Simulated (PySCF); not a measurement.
Compound: Au(NCMe)Me, C3H6AuN (singlet state).
Cartesian coordinates in Å at the PBE0-D3(BJ)/def2-SVP level; atoms count from 1:
```xyz
11
C3H6AuN angstrom
Au     0.0112    0.0090   -1.4405
N      0.0114    0.0120    0.6314
C      0.0016    0.0041    1.7848
C     -0.0098   -0.0050    3.2326
H     -0.5526    0.8739    3.6090
H      1.0204    0.0193    3.6160
H     -0.5061   -0.9155    3.5980
C      0.0067    0.0017   -3.4625
H     -1.0239   -0.0132   -3.8538
H      0.5322   -0.8849   -3.8542
H      0.5089    0.8987   -3.8607
```

The closed-shell ground state was solved at several levels (PySCF, density fitting, gas phase). Atoms past krypton carry effective core potentials; spin–orbit coupling is left out.

```csv
level,basis functions,total energy (Eh),HOMO (eV),LUMO (eV),gap (eV),dipole (D)
CAM-B3LYP/def2-SVPD,163,-308.1536,-7.47,0.43,7.90,8.18
KT2/pcSseg-1 (def2-TZVP on Au),138,-312.1488,-5.36,-1.41,3.95,7.37
```

Question: What might PBE0/pcSseg-1 (def2-TZVP on Au) (138 basis functions) give for the same quantities?

Answer: Total energy -308.1894 Eh, HOMO -6.22 eV, LUMO -0.45 eV, gap 5.77 eV, dipole 7.91 D.

Question: Over all these levels, which gives the widest orbital gap and which the narrowest?

Answer: CAM-B3LYP/def2-SVPD (range-separated hybrid) has the widest, 7.90 eV, and KT2/pcSseg-1 (def2-TZVP on Au) (GGA) the narrowest, 3.95 eV. Functional and basis both differ between the two, so the spread mixes both effects.

Question: How far do the dipole and the HOMO energy spread over the levels?

Answer: The dipole runs from 7.37 to 8.18 D (mean 7.82 D) and the HOMO from -7.47 to -5.36 eV.

Wall times with 11 atoms in the input: KT2/pcSseg-1 Au:def2-TZVP NMR shielding, 30 s; PBE0/pcSseg-1 Au:def2-TZVP NMR shielding, 30 s; TDDFT CAM-B3LYP/def2-SVPD, 60 s. They ran on one thread (processor not recorded). Each time covers all that its run computed.
